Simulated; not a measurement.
Species: C$_{2}$H$_{3}$F$_{3}$, charge 0, singlet. C2H3F3 (1,1,1-trifluoroethane, SMILES FC(F)(F)C).
B3LYP-D3(BJ)/def2-TZVP minimum from the program:
```
C
F 1 1.3504
F 1 1.3504 2 107.01
F 1 1.3504 2 107.01 3 114.42
C 1 1.5015 2 111.83 3 -122.79
H 5 1.0883 1 109.29 2 -60.00
H 5 1.0883 6 109.65 1 119.77
H 5 1.0883 6 109.65 7 120.45
```

Quantity: enthalpy of formation at 298 K (by atomisation, with harmonic B3LYP-D3(BJ) thermal terms and the atoms' measured values of the G2/97 table; no spin-orbit terms), in kcal/mol. Radicals and triplets start from unrestricted determinants; spin-orbit coupling is neglected. CBS(X,Y): correlation extrapolated as X^-3, Hartree-Fock from the larger set. A bracket is a step between two methods taken in the basis named. Functionals run without relativity, which enters their misses. Double hybrids freeze cores in their MP2 part. '+ core + X2C': CCSD(T) terms for core correlation (cc-pwCVTZ) and scalar relativity (cc-pVTZ-DK). Where a partner has so few electrons that a lower coupled-cluster level is exact, that level stands in.

Measured: -178.0 kcal/mol, -744.6 kJ/mol (CRC Handbook, as tabulated in the package chemicals); atomic spin-orbit terms, which the calculations lack, would raise the computed values.

Question: What does PBE/def2-TZVPD give here, and how do the other levels compare?

Answer: PBE gives -203.6 kcal/mol, 25.6 kcal/mol below it. Errors of the others: PBE0/def2-TZVPD -3.2; wB97M-V/def2-TZVPD -4.1; B2PLYP/def2-TZVPD 7.2; CCSD(T)/CBS(cc-pVTZ,cc-pVQZ) + core + X2C -3.8; CCSD(T)/CBS(cc-pVTZ,cc-pVQZ) + [CCSDT(Q) - CCSD(T)]/cc-pVDZ + core + X2C -4.5 kcal/mol. Nearer than PBE: PBE0/def2-TZVPD, wB97M-V/def2-TZVPD, B2PLYP/def2-TZVPD, CCSD(T)/CBS(cc-pVTZ,cc-pVQZ) + core + X2C, CCSD(T)/CBS(cc-pVTZ,cc-pVQZ) + [CCSDT(Q) - CCSD(T)]/cc-pVDZ + core + X2C. The highest level lies far from the tabulated value, which was not checked at its source: another state or conformer, missing terms or a fault of the table are possible.
